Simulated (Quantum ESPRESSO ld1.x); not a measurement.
Species: Bk+. Configuration: [Rn] 5f9 7s1. All-electron calculation, scalar-relativistic Kohn-Sham, RPBE, spin-unpolarised, spherical densities, point nucleus. Program: ld1.x of Quantum ESPRESSO 7.5.

Unscreened Slater integrals over Kohn-Sham orbitals (eV). Empty in this configuration: 6d, 7p.

\begin{tabular}{lr}
integral & value \\ \hline
F0(7p,7p) & 4.7628 \\
F2(7p,7p) & 2.6188 \\
F0(7p,6d) & 5.6042 \\
F2(7p,6d) & 2.2324 \\
G1(7p,6d) & 1.7497 \\
G3(7p,6d) & 1.2120 \\
F0(7p,7s) & 5.4192 \\
G1(7p,7s) & 2.8862 \\
F0(7p,5f) & 6.1339 \\
F2(7p,5f) & 0.90018 \\
G2(7p,5f) & 0.23511 \\
G4(7p,5f) & 0.20627 \\
F0(7p,6p) & 6.0205 \\
F2(7p,6p) & 1.2490 \\
G0(7p,6p) & 0.21109 \\
G2(7p,6p) & 0.28696 \\
F0(6d,6d) & 8.0786 \\
F2(6d,6d) & 4.0812 \\
F4(6d,6d) & 2.6420 \\
F0(6d,7s) & 7.2088 \\
G2(6d,7s) & 3.0255 \\
F0(6d,5f) & 10.359 \\
F2(6d,5f) & 3.0111 \\
F4(6d,5f) & 1.5432 \\
G1(6d,5f) & 1.8107 \\
G3(6d,5f) & 1.2870 \\
G5(6d,5f) & 0.94947 \\
F0(6d,6p) & 9.9651 \\
F2(6d,6p) & 4.2384 \\
G1(6d,6p) & 4.3489 \\
G3(6d,6p) & 2.6898 \\
F0(7s,7s) & 6.7041 \\
F0(7s,5f) & 8.4862 \\
G3(7s,5f) & 0.51849 \\
F0(7s,6p) & 8.2459 \\
G1(7s,6p) & 0.84372 \\
F0(5f,5f) & 20.286 \\
F2(5f,5f) & 9.8602 \\
F4(5f,5f) & 6.3742 \\
F6(5f,5f) & 4.6581 \\
F0(5f,6p) & 16.344 \\
F2(5f,6p) & 7.2099 \\
G2(5f,6p) & 4.9051 \\
G4(5f,6p) & 3.5676 \\
F0(6p,6p) & 14.595 \\
F2(6p,6p) & 7.9519 \\
\end{tabular}

Derived for the open shells (J is the average intra-shell exchange parameter used in DFT+U). 5f: F4/F2 = 0.646, F6/F2 = 0.472, J = (286 F2 + 195 F4 + 250 F6)/6435 = 0.8124 eV.

The run behind this took 0.78 s (wall time) on one thread (processor not recorded).
